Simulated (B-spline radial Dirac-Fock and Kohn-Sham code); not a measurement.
# What relativity does to the binding energies of Pa⁶³⁺

System: protactinium as Pa⁶³⁺ in the configuration [Ar] 3d10.

Both columns are ΔSCF binding energies of the configuration average from a B-spline atomic structure program: non-relativistic Hartree-Fock with a point nucleus, and Dirac-Fock with a finite nucleus and the Coulomb interaction alone, averaged over the two j levels with weights 2j+1.

```
shell  Hartree-Fock (eV)  Dirac-Fock (eV)  shift (eV)  shift (%)
   1s           102723.3         117377.7   +14654.48     +14.27
   2s            21059.6          25175.4    +4115.77     +19.54
   2p            20487.8          21967.2    +1479.37      +7.22
   3s             7954.9           9112.5    +1157.58     +14.55
   3p             7688.6           8181.0     +492.37      +6.40
   3d             7213.0           7260.9      +47.91      +0.66
```

Relativity binds 1s, 2s, 2p, 3s, 3p, 3d more strongly, among those listed most of all 2s in relative terms.

Values without a named source are computed, but for edge energies of neutral atoms, which are taken from tables.
